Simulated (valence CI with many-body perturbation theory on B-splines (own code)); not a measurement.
Hs95+: what each term of the Hamiltonian does

Calculated by relativistic CI+MBPT: three valence electrons over a frozen Dirac-Fock core [Ne], radial functions for each j: 11 s, 11 p, 9 d, 7 f, 5 g, 2 h, 1 i, with the one-electron correlation potential Σ1, the two-electron term Σ2, the three-electron term Σ3, Breit, model QED; selected CI, second order for the rest (own B-spline code, finite nucleus).

No measured spectrum was set against this ion. As an estimate, large intervals hold to a few tenths of a per cent, small ones and those within an open d or f shell to about a per cent.

Each rung adds one term. CI alone is the Dirac-Coulomb CI over the frozen core; QED comes last and gives the full result, which names the levels. Energies are above (3s^2 3p1/2) J=1/2 on the same rung, in Ry.

Levels are named by their leading jj configuration (3d3/2^4 stands for four electrons in 3d with j = 3/2), which in mixed levels can hold well under half, so a name can repeat and another be missing. Letters in brackets count levels of one name in rising energy.

| Level | CI alone | + Σ1 | + Σ2 | + Σ3 | + Breit | Full |
| --- | --- | --- | --- | --- | --- | --- |
| (3s 3p1/2^2) J=1/2 | 23.16 | 23.12 | 23.11 | 23.11 | 24.53 | 23.27 |
| (3s^2 3p3/2) J=3/2 | 183.01 | 183.06 | 183.08 | 183.08 | 181.10 | 181.07 |
| (3s 3p1/2 3p3/2) J=3/2 [a] | 202.14 | 202.15 | 202.19 | 202.19 | 201.53 | 200.28 |
| (3s 3p1/2 3p3/2) J=5/2 | 204.65 | 204.66 | 204.68 | 204.68 | 203.82 | 202.55 |
| (3s 3p1/2 3p3/2) J=3/2 [b] | 206.28 | 206.30 | 206.31 | 206.31 | 205.11 | 204.16 |
| (3s 3p1/2 3p3/2) J=1/2 | 208.10 | 208.12 | 208.10 | 208.10 | 207.46 | 206.19 |
| (3s^2 3d3/2) J=3/2 | 212.35 | 212.36 | 212.32 | 212.31 | 210.76 | 209.99 |
| (3s 3p1/2 3d3/2) J=3/2 [a] | 227.36 | 227.35 | 227.37 | 227.37 | 226.79 | 225.07 |
| (3s 3p1/2 3d3/2) J=5/2 | 230.12 | 230.10 | 230.10 | 230.10 | 229.21 | 227.54 |
| (3p1/2^2 3p3/2) J=3/2 | 229.97 | 229.95 | 229.94 | 229.94 | 230.09 | 227.92 |
| (3s 3p1/2 3d3/2) J=1/2 | 233.53 | 233.51 | 233.48 | 233.47 | 232.85 | 231.19 |
| (3s 3p1/2 3d3/2) J=3/2 [b] | 235.36 | 235.34 | 235.29 | 235.28 | 235.03 | 233.07 |
| (3s^2 3d5/2) J=5/2 | 245.12 | 245.17 | 245.16 | 245.15 | 242.47 | 242.11 |
| (3p1/2^2 3d3/2) J=3/2 | 255.24 | 255.19 | 255.16 | 255.15 | 255.90 | 252.99 |
| (3s 3p1/2 3d5/2) J=5/2 [a] | 264.65 | 264.66 | 264.66 | 264.66 | 263.35 | 261.76 |
| (3s 3p1/2 3d5/2) J=7/2 | 266.88 | 266.90 | 266.88 | 266.88 | 265.29 | 263.69 |
| (3s 3p1/2 3d5/2) J=5/2 [b] | 268.01 | 268.03 | 268.01 | 268.00 | 266.57 | 264.98 |
| (3s 3p1/2 3d5/2) J=3/2 | 268.15 | 268.16 | 268.14 | 268.13 | 266.87 | 265.27 |
| (3p1/2^2 3d5/2) J=5/2 | 292.18 | 292.16 | 292.11 | 292.10 | 292.14 | 289.30 |

(1) How does the ionisation energy move along the ladder, and which term matters most?

Results:

(1) CI alone 17759, + Σ1 17761, + Σ2 17761, + Σ3 17761, + Breit 17716, + QED 17711 eV. The largest step is Breit, -45 eV. NIST lists 17700 ± 400 eV (theoretical).

The run behind this needed 98 s (wall time) on one thread of Arm Neoverse V2. The host was shared with other jobs, which can slow a run.
